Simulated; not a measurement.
Reactions of C2H6O2Si (`C=C(O)[SiH2]O`).

Program: an electronic-structure code. Geometries: PBE0-D4/def2-TZVP. ΔE: electronic, gas phase. CCSD(T)/CBS adds triple-zeta CCSD(T) − MP2 to the extrapolated MP2 energy (def2 sets, frozen cores). This one scheme is used for every species. DFT in def2-TZVPP. For Ga outer-core shells are correlated without core-valence functions, which leaves a few kJ/mol of doubt a bond. Scalar relativity is left out up to krypton. Each species was taken in one conformer, which may not be the lowest.

```tsv
reaction	r2SCAN-D4 (kJ/mol)	PBE-D4 (kJ/mol)
`C=C(O)[SiH2]O` + H–F → `C=C(F)[SiH2]O` + H₂O	12	14
`C=C(O)[SiH2]O` + `[SiH3]BCl` → `C=C(O)B([SiH3])Cl` + silanol	-26	-26
`C=C(O)[SiH2]O` + `[CH3][GaH2]` → `C=C(O)[SiH3]` + `O[CH2][GaH2]`	221	205
`C=C(O)[SiH2]O` + H–F → `C=C(O)F` + silanol	44	49
`C=C(O)[SiH2]O` + `NC[SiH2]S` → `O[SiH2]C[SiH2]S` + `C=C(N)O`	-86	-78
`C=C(O)[SiH2]O` → `CC(=O)O[SiH3]`	-76	-71
```

Q: Give the CCSD(T)/CBS values in the same order. (Best estimate.)

A: Computed: 16, -23, 222, 65, -73, -62 kJ/mol.

Largest T1 diagnostic: 0.014, for `CC(=O)O[SiH3]`.

Wall times of runs on species here: CCSD(T)/def2-TZVPP single point (15 runs), 0.25 s to 5.5 min each. They ran on 2 to 4 threads of various AMD EPYC, Arm Neoverse and Intel Xeon processors (where recorded), plus one NVIDIA H100 GPU for one of the runs. Some shared hosts and GPUs; development build.
